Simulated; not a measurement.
Isoelectronic series with 11 electrons, all held in the configuration [Ne] 3s1, which need not be the ground one along the series. All-electron calculation, Dirac Kohn-Sham, BLYP, spin-unpolarised, spherical densities, finite nucleus; Fermi nuclear charge, rms radius of each element as measured or else 0.836 A^(1/3) + 0.57 fm. Program: a radial shooting solver on a logarithmic mesh with Libxc functionals. Total energies (hartree) and orbital eigenvalues (eV) (* marks an orbital that is empty in some or all of the ions):

ion	E (hartree)	3d3/2*	3p3/2*	3p1/2*	3s1/2	2p3/2	2p1/2
Tc32+	-3480.21543	-1675.134	-1771.132	-1802.160	-1872.075	-4330.401	-4453.565
Cd37+	-4411.95137	-2223.355	-2333.811	-2385.389	-2466.907	-5639.995	-5840.436
I42+	-5464.70995	-2850.167	-2975.227	-3056.599	-3150.239	-7124.207	-7435.250
Ce47+	-6643.4562	-3556.407	-3696.243	-3819.444	-3925.810	-8784.375	-9249.071
Eu52+	-7954.0744	-4343.037	-4497.845	-4678.298	-4798.083	-10622.02	-11295.23
Er57+	-9403.6477	-5211.144	-5381.138	-5638.408	-5772.414	-12638.84	-13589.81
Ta62+	-11000.6198	-6161.946	-6347.355	-6706.074	-6855.207	-14836.73	-16152.29
Pt67+	-12755.1608	-7196.798	-7397.858	-7888.913	-8054.171	-17217.75	-19006.42
Bi72+	-14679.5527	-8317.195	-8534.147	-9196.198	-9378.610	-19784.17	-22181.46
Ra77+	-16788.5586	-9524.786	-9757.861	-10639.34	-10839.73	-22538.45	-25713.85
Np82+	-19101.5925	-10821.36	-11070.77	-12232.61	-12451.93	-25483.16	-29649.80

Run times: 11 timed runs behind this needed 0.07 to 0.08 s of wall time each (median 0.08 s), on one thread (processor not recorded).
